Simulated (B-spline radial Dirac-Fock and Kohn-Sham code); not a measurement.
# Scattering functions of Pa⁶⁸⁺

System: the Pa⁶⁸⁺ ion, configuration 1s2 2s2 2p6 3s2 3p6 3d5.

Level of theory: relativistic Hartree-Fock (Dirac-Fock) wave functions, averaged over the configuration; a radial atomic solver. f₀ is the Fourier transform of the spherical electron density, S the Waller-Hartree incoherent function, and s = sin θ/λ. The electron scattering factor follows from the Mott-Bethe formula f_e = 0.023934 Å⁻¹·(Z − f₀)/s².

| s (Å⁻¹) | f₀ | S | f_e (Å) |
| --- | --- | --- | --- |
| 0 | 23.000 | 0.000 | – |
| 0.05 | 22.994 | 0.006 | 651.062 |
| 0.1 | 22.976 | 0.022 | 162.808 |
| 0.15 | 22.946 | 0.050 | 72.391 |
| 0.2 | 22.905 | 0.089 | 40.745 |
| 0.25 | 22.851 | 0.139 | 26.097 |
| 0.3 | 22.787 | 0.200 | 18.140 |
| 0.35 | 22.710 | 0.271 | 13.342 |
| 0.4 | 22.623 | 0.352 | 10.228 |
| 0.45 | 22.524 | 0.444 | 8.093 |
| 0.5 | 22.414 | 0.545 | 6.566 |
| 0.6 | 22.163 | 0.777 | 4.577 |
| 0.7 | 21.872 | 1.044 | 3.377 |
| 0.8 | 21.542 | 1.344 | 2.598 |
| 0.9 | 21.177 | 1.673 | 2.063 |
| 1 | 20.780 | 2.028 | 1.681 |
| 1.1 | 20.354 | 2.406 | 1.397 |
| 1.2 | 19.902 | 2.803 | 1.182 |
| 1.4 | 18.934 | 3.640 | 0.880 |
| 1.6 | 17.904 | 4.514 | 0.683 |
| 1.8 | 16.839 | 5.401 | 0.548 |
| 2 | 15.764 | 6.282 | 0.450 |
| 2.5 | 13.178 | 8.365 | 0.298 |
| 3 | 10.929 | 10.189 | 0.213 |
| 3.5 | 9.136 | 11.729 | 0.160 |
| 4 | 7.795 | 13.014 | 0.124 |
| 5 | 6.145 | 15.002 | 0.081 |
| 6 | 5.235 | 16.477 | 0.057 |

f₀ starts at the number of electrons, 23, and has fallen to half at s ≈ 2.87 Å⁻¹. The sum of ⟨r²⟩ over the electrons is 0.3239 bohr². For an ion f_e diverges as s goes to zero, because of the net charge.

Values without a named source are computed, but for edge energies of neutral atoms, which are taken from tables.
